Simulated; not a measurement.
**Abstraction of Cl: B(CH3)2Cl + GeH3 → B(CH3)2 + GeH3Cl**

Species: B(CH3)2Cl (chlorodimethylborane), singlet; GeH3 `[GeH3]`, doublet; B(CH3)2, doublet; GeH3Cl (chlorogermane) `[Cl][GeH3]`, singlet. A radical takes Cl: the energy is the difference in strength between the B–Cl bond broken and the Ge–Cl bond made.

Shapes, held fixed at every level: PBE0-D4/def2-TZVP. Programs: an electronic-structure code. The zero-point and thermal change to 298 K, harmonic and unscaled (PBE0-D4/def2-TZVP), is -0.9 kJ/mol.

Problem. Estimate ΔH(298 K) of this reaction.

Solution. The highest level, CCSD(T)/def2-TZVPP, gives ΔH(298 K) = +116.5 kJ/mol; the levels span +106.0 to +135.3. The column of differences is taken from that level and isn't an error. No measured value is set beside it here. Open shells run unrestricted unless RO is named. Relativity is left out for Ge unless named. Correlated rows may include outer-core shells of Ge, which these sets cover unevenly.

```json
{"level": "HF/def2-SVP", "kind": "Hartree–Fock", "ΔH(298 K) (kJ/mol)": "+106.0", "less CCSD(T)/def2-TZVPP": "-10.5"}
{"level": "PBE-D4/def2-TZVPP", "kind": "GGA", "ΔH(298 K) (kJ/mol)": "+114.4", "less CCSD(T)/def2-TZVPP": "-2.1"}
{"level": "r2SCAN-D4/def2-TZVPP", "kind": "meta-GGA", "ΔH(298 K) (kJ/mol)": "+109.8", "less CCSD(T)/def2-TZVPP": "-6.7"}
{"level": "B3LYP-D4/def2-TZVPP", "kind": "global hybrid", "ΔH(298 K) (kJ/mol)": "+113.2", "less CCSD(T)/def2-TZVPP": "-3.3"}
{"level": "B2PLYP/def2-TZVPP", "kind": "double hybrid", "ΔH(298 K) (kJ/mol)": "+113.2", "less CCSD(T)/def2-TZVPP": "-3.3"}
{"level": "MP2/def2-SVP", "kind": "perturbation theory", "ΔH(298 K) (kJ/mol)": "+135.3", "less CCSD(T)/def2-TZVPP": "+18.8"}
{"level": "MP2/def2-TZVPP", "kind": "perturbation theory", "ΔH(298 K) (kJ/mol)": "+118.7", "less CCSD(T)/def2-TZVPP": "+2.2"}
{"level": "CCSD(T)/def2-TZVPP", "kind": "coupled cluster or CI", "ΔH(298 K) (kJ/mol)": "+116.5", "less CCSD(T)/def2-TZVPP": "0.0"}
```

Cost: 28 timed runs behind this (inputs of 4 to 10 atoms) needed 0.7 s to 2 min of wall time each (median 3.1 s), on 2 to 4 threads of Arm Neoverse V1 (where recorded), plus one NVIDIA H100 GPU for one of the runs. Among them: CCSD(T)/def2-SVP single point (4 runs), 0.7 to 5.5 s each on 2 to 4 threads; PBE0-D4/def2-TZVP vibrational analysis (4 runs), 6.5 s to 2 min each on 2 to 4 threads. The times give a sense of scale, and aren't a controlled comparison. Some hosts and some GPUs were shared, and the program was a development build.
